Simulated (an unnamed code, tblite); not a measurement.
Forces on trans-Ni(NCS)2(en)2 (C₆H₁₆N₆NiS₂) at its PBE-D4/def2-SVP geometry. The state is a triplet with charge 0.

The xTB rows come from tblite. Single mean-field runs in def2-TZVP are fitted with def2-universal-jkfit.

GFN1-xTB (tblite), largest force 1.89 eV/Å:

```xyz
31
positions Å, forces eV/Å
C     0.248    1.291    2.508    0.099   -0.045   -0.510
C    -1.047   -1.372   -2.244    0.376    0.094    0.357
C    -0.094    1.982   -2.205   -0.063    0.029   -0.563
C    -1.218    2.302   -1.221   -0.117    0.556    0.168
C     0.174   -2.408    1.562   -0.091   -0.579   -0.100
C     1.580   -1.832    1.715    0.288   -0.007    0.488
N     0.593    1.505    1.374   -0.601   -0.485    1.717
N    -0.068   -1.449   -1.547   -1.584    0.256   -1.007
N     1.015    1.340   -1.477    0.559    0.182   -0.081
N    -1.633    1.062   -0.547   -0.642   -0.304   -0.039
N    -0.774   -1.305    1.338   -0.539    0.189    0.432
N     1.912   -1.044    0.515    0.523   -0.071   -0.271
Ni    0.159    0.017   -0.052    0.092    0.011   -0.030
S    -0.255    0.887    4.004    0.445    0.317   -1.303
S    -2.400   -1.161   -3.126    1.181   -0.150    0.771
H     1.520    2.023   -0.895   -0.337   -0.263   -0.604
H     1.677    0.903   -2.129   -0.417    0.469    0.257
H     0.214    2.907   -2.741    0.032   -0.405    0.336
H    -0.471    1.264   -2.964    0.188    0.236    0.337
H    -0.845    3.000   -0.442   -0.148   -0.315   -0.297
H    -2.053    2.803   -1.760    0.257   -0.360    0.276
H    -2.211    0.485   -1.189    0.266    0.536    0.320
H    -2.194    1.276    0.287    0.201    0.059   -0.636
H    -0.956   -0.806    2.230    0.120   -0.500   -0.451
H    -1.668   -1.666    0.983    0.544    0.016    0.391
H    -0.077   -3.020    2.458   -0.024    0.384   -0.352
H     0.136   -3.071    0.673    0.001    0.300    0.346
H     1.600   -1.151    2.593   -0.007   -0.217   -0.397
H     2.306   -2.653    1.911   -0.246    0.385   -0.265
H     2.093   -1.656   -0.292    0.039    0.233    0.701
H     2.737   -0.455    0.679   -0.395   -0.552    0.009
```

GFN2-xTB (tblite), largest force 2.73 eV/Å:

```
C 0.379 0.085 -1.562
C 1.241 0.081 1.032
C 0.149 -0.110 -0.411
C -0.208 0.330 0.265
C -0.261 -0.378 -0.111
C 0.340 0.160 0.249
N -0.840 -0.710 2.490
N -2.271 0.386 -1.475
N 0.164 0.271 -0.299
N -0.463 0.113 -0.196
N -0.230 -0.179 0.428
N 0.355 -0.218 0.131
Ni 0.029 0.005 -0.008
S 0.410 0.410 -1.060
S 1.027 -0.261 0.590
H -0.264 -0.177 -0.270
H -0.283 0.234 0.219
H -0.039 -0.346 0.277
H 0.166 0.286 0.389
H -0.097 -0.316 -0.342
H 0.269 -0.271 0.207
H 0.349 0.356 0.327
H 0.167 -0.027 -0.374
H 0.148 -0.308 -0.493
H 0.348 0.079 0.205
H 0.041 0.303 -0.309
H 0.067 0.313 0.352
H -0.046 -0.274 -0.429
H -0.257 0.317 -0.179
H -0.083 0.143 0.384
H -0.310 -0.294 -0.024
```

PBE-D4/def2-TZVP (unnamed code), largest force 0.78 eV/Å:

```
C 0.114 0.041 -0.418
C 0.350 0.005 0.269
C -0.197 0.112 -0.366
C -0.007 0.417 -0.022
C 0.082 -0.411 -0.003
C 0.082 -0.124 0.403
N -0.186 -0.082 0.740
N -0.610 -0.002 -0.490
N 0.321 0.089 -0.006
N -0.310 -0.109 0.017
N -0.275 0.055 0.180
N 0.274 -0.027 -0.187
Ni -0.016 0.000 0.005
S 0.079 0.099 -0.231
S 0.221 -0.068 0.137
H -0.128 -0.153 -0.116
H -0.171 0.075 0.143
H -0.068 -0.240 0.163
H 0.135 0.171 0.211
H -0.102 -0.190 -0.197
H 0.211 -0.156 0.135
H 0.161 0.128 0.150
H 0.153 -0.039 -0.167
H 0.064 -0.108 -0.227
H 0.213 0.076 0.046
H 0.059 0.184 -0.224
H 0.000 0.180 0.231
H 0.013 -0.156 -0.260
H -0.194 0.215 -0.077
H -0.062 0.135 0.179
H -0.206 -0.114 -0.020
```

Wall time with 31 atoms in the input: PBE-D4/def2-TZVP single point in the unnamed code, 9.5 s on one NVIDIA H100 GPU, with 2 threads of AMD EPYC 7R13. The time covers all that its run computed. The hosts and some GPUs were shared, and the unnamed code was a development build.
